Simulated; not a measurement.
Cf3+, configuration [Xe] 4f14 5d10 5f9 6p6 7p2 (not the ground configuration).

Method: Dirac Kohn-Sham, exchange-only PBE, spin-unpolarised, spherical densities, point nucleus; open shells are shared between the two j in proportion to 2j + 1; computed with a radial shooting solver on a logarithmic mesh with Libxc functionals.

Energy parts (eV):
total: -900594.27
kinetic: 1150620.91
electron-nucleus: -2365215.87
Hartree: 328474.63
exchange: -14473.94

Orbitals (lengths in bohr, moments of r in powers of bohr):
| orbital | occ. | eigenvalue (eV) | <1/r> | small-component weight |
|---|---|---|---|---|
| 1s1/2 | 2 | -135500.7 | 139.0 | 1.49e-01 |
| 2s1/2 | 2 | -25966.45 | 35.63 | 3.55e-02 |
| 2p1/2 | 2 | -25076.29 | 35.45 | 3.56e-02 |
| 2p3/2 | 4 | -19802.65 | 24.53 | 2.92e-02 |
| 3s1/2 | 2 | -6715.874 | 12.84 | 1.23e-02 |
| 3p1/2 | 2 | -6313.839 | 12.71 | 1.22e-02 |
| 3p3/2 | 4 | -5078.386 | 9.808 | 1.03e-02 |
| 3d3/2 | 4 | -4463.319 | 9.713 | 1.02e-02 |
| 3d5/2 | 6 | -4222.709 | 9.171 | 9.79e-03 |
| 4s1/2 | 2 | -1804.119 | 5.502 | 4.56e-03 |
| 4p1/2 | 2 | -1620.165 | 5.380 | 4.46e-03 |
| 4p3/2 | 4 | -1287.880 | 4.387 | 3.73e-03 |
| 4d3/2 | 4 | -1001.931 | 4.213 | 3.52e-03 |
| 4d5/2 | 6 | -942.4010 | 4.022 | 3.35e-03 |
| 4f5/2 | 6 | -565.6279 | 3.778 | 3.01e-03 |
| 4f7/2 | 8 | -549.3137 | 3.706 | 2.94e-03 |
| 5s1/2 | 2 | -444.4160 | 2.485 | 1.56e-03 |
| 5p1/2 | 2 | -369.7813 | 2.370 | 1.46e-03 |
| 5p3/2 | 4 | -285.2094 | 1.992 | 1.19e-03 |
| 5d3/2 | 4 | -176.9954 | 1.776 | 9.79e-04 |
| 5d5/2 | 6 | -164.3803 | 1.701 | 9.21e-04 |
| 5f5/2 | 3.85714 | -46.3441 | 1.234 | 5.16e-04 |
| 5f7/2 | 5.14286 | -44.4803 | 1.204 | 4.96e-04 |
| 6s1/2 | 0 | -96.3915 | 1.066 | 4.03e-04 |
| 6p1/2 | 2 | -73.2609 | 0.9612 | 3.35e-04 |
| 6p3/2 | 4 | -57.9822 | 0.8109 | 2.55e-04 |
| 6d3/2 | 0 | -31.0625 | 0.6100 | 1.47e-04 |
| 6d5/2 | 0 | -29.6205 | 0.5849 | 1.36e-04 |
| 7p1/2 | 0.666667 | -22.5409 | 0.3990 | 7.16e-05 |
| 7p3/2 | 1.33333 | -19.6831 | 0.3527 | 5.90e-05 |

The highest occupied level is 7p3/2 at -19.683 eV. The configuration is held as typed, so some empty levels lie below it. The density falls to 0.001 e/bohr^3 at r = 4.81 bohr. Summed over all electrons, <r^2> = 69.33 bohr^2, which gives a Langevin (diamagnetic) susceptibility term of -54.9 x 10^-6 cm^3/mol.

Cost: the run behind this took 0.31 s of wall time on one thread (processor not recorded).
